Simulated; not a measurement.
`[CH3][GaH][NH2]` + `CC(O)F` → `CC(F)[O][GaH][NH2]` + CH₄  (ligand exchange at a Ga–C bond)

Calculated with an electronic-structure code (gas phase, PBE0-D4/def2-TZVP geometries, no zero-point term in ΔE). CCSD(T)/CBS adds triple-zeta CCSD(T) − MP2 to the extrapolated MP2 energy (def2 sets, frozen cores). This one scheme is used for every species. Functionals use def2-TZVPP. HSE06 is defined as in plane-wave codes. For Ga outer-core shells are correlated without core-valence functions, which leaves a few kJ/mol of doubt a bond. Scalar relativity is left out up to krypton. One conformer a species, not always the lowest.

`[CH3][GaH][NH2]`:

Cartesian coordinates in Å:
```
C -0.075 -0.154 1.485
Ga 0.612 0.311 -0.292
N -0.426 -0.061 -1.738
H -0.148 0.738 2.112
H 0.603 -0.848 1.988
H -1.062 -0.617 1.428
H 1.991 0.985 -0.607
H -0.162 0.139 -2.687
H -1.334 -0.493 -1.688
```

`CC(O)F`:

Cartesian coordinates in Å:
```
C -0.312 0.966 0.153
C 0.008 -0.498 0.105
O 0.726 -0.768 -1.038
F 0.771 -0.835 1.219
H 0.614 1.539 0.093
H -0.952 1.235 -0.688
H -0.824 1.205 1.085
H -0.891 -1.126 0.176
H 0.859 -1.718 -1.106
```

`CC(F)[O][GaH][NH2]`:

Cartesian coordinates in Å:
```
C -1.069 1.436 1.088
C 0.311 0.832 1.033
F 0.342 -0.231 1.954
O 0.667 0.368 -0.195
Ga 0.090 -1.232 -0.807
N 1.086 -1.711 -2.230
H -1.295 1.791 2.095
H -1.814 0.689 0.802
H -1.126 2.276 0.393
H 1.076 1.538 1.381
H -1.120 -2.006 -0.237
H 0.968 -2.566 -2.743
H 1.885 -1.182 -2.535
```

CH₄:

Cartesian coordinates in Å:
```
C 0.000 0.000 0.000
H 0.924 -0.494 0.300
H -0.423 0.528 0.854
H -0.712 -0.745 -0.355
H 0.211 0.711 -0.798
```

Q: Is it downhill or uphill in electronic energy at CCSD(T)/CBS, and by how much? (Best estimate.)

A: the program gave: Downhill: ΔE = -77.3 kJ/mol.

Q: What do these levels give: HSE06-D4, BHLYP-D4, ωB97X-V, B2PLYP, PBE, PBE0, BHLYP, HF/def2-SVP, CCSD/def2-SVP, HF/def2-TZVPP, SCS-MP2/def2-TZVPP, HF/CBS(def2)? (An estimate is asked.)

A: Computed: HSE06-D4 -73.9, BHLYP-D4 -86.7, ωB97X-V -81.1, B2PLYP -81.8, PBE -70.1, PBE0 -70.6, BHLYP -81.5, HF/def2-SVP -94.2, CCSD/def2-SVP -94.4, HF/def2-TZVPP -87.5, SCS-MP2/def2-TZVPP -85.0, HF/CBS(def2) -88.1 kJ/mol.

Largest T1 diagnostic among the species: 0.013.

The D4 term adds −5.9 kJ/mol with B3LYP and −3.4 kJ/mol with PBE0; it sums over pairs of atoms, weighted by their polarisabilities, and B3LYP, whose exchange is more repulsive, gets the larger term. At CCSD(T), def2-SVP lies −17.8 kJ/mol from the extrapolated value and def2-TZVPP −4.5 kJ/mol. From BLYP to BHLYP (50 % exact exchange), in def2-TZVPP and without D4, ΔE moves by −4.1 kJ/mol.

B3LYP here is the variant with VWN-RPA as its local correlation; programs differ in this.

Wall-clock times of runs on species here (5 to 13 atoms): BHLYP-D4/def2-TZVPP single point (4 runs), 0.25 to 11 s each on 2 threads, plus one NVIDIA H100 GPU for one of the runs; PBE0-D4/def2-TZVPP single point (4 runs), 0.25 to 10 s each on 2 threads, plus one NVIDIA H100 GPU for one of the runs; CCSD(T)/def2-TZVPP single point (4 runs), 0.55 s to 2.4 min each on 2 threads, plus one NVIDIA H100 GPU for one of the runs; PBE0-D4/def2-TZVP vibrational analysis (4 runs), 1.7 s to 3.9 min each on 2 threads, plus one NVIDIA H100 GPU for one of the runs. They ran on AMD EPYC 7R13 or Intel Xeon at 2.5 GHz (where recorded). Some hosts and some GPUs were shared, so the times are rough. The program was a development build.
